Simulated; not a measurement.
Consider the formal exchange of groups at a Zn–C bond: `F[CH2][ZnH]` + `C[SiH2]NCF` → `C[SiH2][NH][ZnH]` + `FCCF`.

Gas-phase electronic energies from the program, PBE0-D4/def2-TZVP geometries. CBS: MP2 limit from def2 TZ/QZ plus the TZ coupled-cluster correction, frozen cores. DFT in def2-TZVPP. B3LYP here is the variant with VWN-RPA as its local correlation; programs differ in this. Scalar relativity is left out up to krypton. Each species was taken in one conformer, which may not be the lowest.

```tsv
level	ΔE (kJ/mol)	difference from CCSD(T)/CBS
PBE-D4	-75.2	16.9
r2SCAN-D4	-86.8	5.3
PBE0-D4	-82.1	10.0
B3LYP-D4	-80.7	11.4
ωB97X-V	-84.0	8.1
ωB97M-V	-83.0	9.1
B2PLYP	-87.0	5.1
PBE	-74.5	17.6
r2SCAN	-86.8	5.3
PBE0	-81.6	10.5
B3LYP	-79.4	12.7
HF/def2-TZVPP	-95.9	-3.8
MP2/def2-TZVPP	-96.0	-3.9
SCS-MP2/def2-TZVPP	-94.7	-2.6
CCSD/def2-TZVPP	-92.7	-0.6
CCSD(T)/def2-TZVPP	-91.9	0.2
HF/def2-QZVPP	-97.5	-5.4
MP2/def2-QZVPP	-96.7	-4.6
SCS-MP2/def2-QZVPP	-95.4	-3.3
HF/CBS(def2)	-97.7	-5.6
MP2/CBS(def2)	-96.3	-4.2
CCSD/CBS(def2)	-92.9	-0.8
CCSD(T)/CBS	-92.1	0
```

Largest T1 diagnostic among the species: 0.014.

From PBE to PBE0 (25 % exact exchange), in def2-TZVPP and without D4, ΔE moves by −7.1 kJ/mol.

CCSD(T)/CBS has its own doubt, a few kJ/mol, so smaller differences from it don't rank the levels.

Wall-clock times of runs on species here (6 to 13 atoms): PBE-D4/def2-TZVPP single point (4 runs), 0.9 to 3.1 s each on 2 to 4 threads; CCSD(T)/def2-TZVPP single point (2 runs), 22 s to 4.9 min each on 4 threads. They ran on various Arm Neoverse and Intel Xeon processors. The hosts were shared with other jobs. The program was a development build.
